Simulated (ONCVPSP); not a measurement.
**osmium (Os) ONCV: all-electron and pseudo phase curves**

```
Element                 : Os
Generator               : ONCVPSP 4.0.1
Type                    : optimised norm-conserving Vanderbilt (ONCV)
Functional              : PBE
Relativity              : scalar-relativistic
Frozen core             : [Kr] 4d10 4f14
Valence charge          : 16
Reference configuration : 5s2 5p6 5d5 (charge +3)
Partial waves           : 5s: rc 1.20 bohr, ncon 3, nbas 6, qcut 4.5 1/bohr, 2 projectors, debl 1.6 Ha; 5p: rc 1.75 bohr, ncon 4, nbas 8, qcut 7.6 1/bohr, 3 projectors, debl 3.7 Ha; 5d: rc 2.45 bohr, ncon 4, nbas 8, qcut 7.2 1/bohr, 3 projectors, debl 2.7 Ha
Local potential         : polynomial inside 1.00 bohr (lpopt 5, dvloc0 6 Ha)
Core correction         : Teter function, fcfact 4.75, rcfact 1.35
```

In the s channel the program set the typed energies aside and used -4.492, 0.250 Ha.

The phase is arctan(r·R′/R) of the radial function R(r), unwrapped; energies in Ha, scanned from -6 to 5 Ha. A pole is an energy at which the radial function vanishes at the test radius. The pseudo phase is shifted by a multiple of π to meet the all-electron one at the reference energy, and phase errors are pseudo minus all-electron; the curves can meet again beyond the range given. Levels narrower than the energy grid can be missing from the lists of poles.

```json
{"channel": "s", "radius (bohr)": "1.22", "reference energy (Ha)": "-4.49", "poles, all-electron": "-1.59", "poles, pseudo": "-1.59", "unbroken range about the reference energy with phases within 0.05 rad": "below 4.4", "phase error 1 Ha above the reference energy (rad)": "+0.000"}
{"channel": "p", "radius (bohr)": "1.78", "reference energy (Ha)": "-2.99", "poles, all-electron": "-2.48", "poles, pseudo": "-2.48", "unbroken range about the reference energy with phases within 0.05 rad": "the whole range", "phase error 1 Ha above the reference energy (rad)": "-0.000"}
{"channel": "d", "radius (bohr)": "2.49", "reference energy (Ha)": "-1.29", "poles, all-electron": "-1.05, 2.59", "poles, pseudo": "-1.05, 2.59", "unbroken range about the reference energy with phases within 0.05 rad": "the whole range", "phase error 1 Ha above the reference energy (rad)": "+0.000"}
```

Phases in the s channel:

```tsv
E (Ha)	all-electron	pseudo
-5.96	-0.419	-0.420
-5.40	-0.855	-0.855
-4.84	-1.116	-1.116
-4.28	-1.272	-1.272
-3.72	-1.373	-1.373
-3.16	-1.445	-1.445
-2.60	-1.498	-1.498
-2.04	-1.541	-1.541
-1.48	-1.577	-1.578
-0.92	-1.610	-1.610
-0.36	-1.639	-1.639
0.20	-1.668	-1.668
0.76	-1.697	-1.697
1.32	-1.727	-1.727
1.88	-1.760	-1.761
2.44	-1.798	-1.800
3.00	-1.844	-1.848
3.56	-1.901	-1.911
4.12	-1.976	-2.005
4.68	-2.082	-2.171
```

Cost: the ONCVPSP run behind this took 4.8 s (wall time) on one thread (processor not recorded).
